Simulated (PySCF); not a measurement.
Molecule: `[O]=[V]([F])([F])[F]`, F3OV.

Bonds (- single, = double, # triple, : aromatic): O1=V2 1.531 Å, V2-F3 1.699 Å, V2-F4 1.699 Å, V2-F5 1.699 Å.

Geometry PBE0-D3(BJ)/def2-SVP throughout; GIAO in PySCF 2.14, gas phase, one conformer, non-relativistic; equivalent atoms averaged; functional PBE0.

Question: How do the absolute shieldings σ depend on the basis set? (ppm; last column core-seconds on shared hosts with different chips, so compare them loosely)

Answer: 
| basis set | functions | O1 | V2 | F3/F4/F5 | core-s |
| --- | --- | --- | --- | --- | --- |
| STO-3G | 38 | -248.6 | 773.2 | 219.9 | 2.7 |
| 6-31G | 63 | -1022.1 | -1094.7 | -193.7 | 5.5 |
| pcSseg-0 | 63 | -1152.1 | -1221.3 | -243.7 | 7.2 |
| def2-SVP | 87 | -987.9 | -1120.2 | -153.8 | 6.2 |
| 6-31G* | 90 | -922.2 | -1019.3 | -130.8 | 7.2 |
| cc-pVDZ | 99 | -984.9 | -1247.0 | -142.6 | 8.9 |
| pcSseg-1 | 113 | -1076.6 | -1246.5 | -167.2 | 5.1 |
| aug-cc-pVDZ | 151 | -943.6 | -1331.3 | -94.4 | 25 |
| def2-TZVP | 169 | -1025.9 | -1142.6 | -129.2 | 16 |
| cc-pVTZ | 188 | -1007.1 | -1174.3 | -124.7 | 32 |
| pcSseg-2 | 217 | -1050.4 | -1200.2 | -132.9 | 29 |

Question: Which nucleus moves most, in ppm?

Answer: V2 (V bonded to 3 F, O): from -1331.3 ppm with aug-cc-pVDZ to 773.2 ppm with STO-3G. The smallest spread is 463.6 ppm, at F3/F4/F5.

Question: Taking the largest basis, pcSseg-2 (217 functions), as the yardstick, rank the others by their worst heavy-atom deviation.

Answer: cc-pVTZ 43.3 ppm (188 functions), pcSseg-1 46.4 ppm (113 functions), def2-TZVP 57.5 ppm (169 functions), cc-pVDZ 65.5 ppm (99 functions), def2-SVP 79.9 ppm (87 functions), 6-31G 105.5 ppm (63 functions), pcSseg-0 110.7 ppm (63 functions), aug-cc-pVDZ 131.1 ppm (151 functions), 6-31G* 180.8 ppm (90 functions), STO-3G 1973.3 ppm (38 functions).

A small basis that lands close on one nucleus may do so by chance; judge by the trend and by all nuclei.

Hardware used for the timed runs behind this: one thread of Arm Neoverse N1 or Intel Xeon Platinum 8488C (where recorded). Some machines were shared with other jobs.
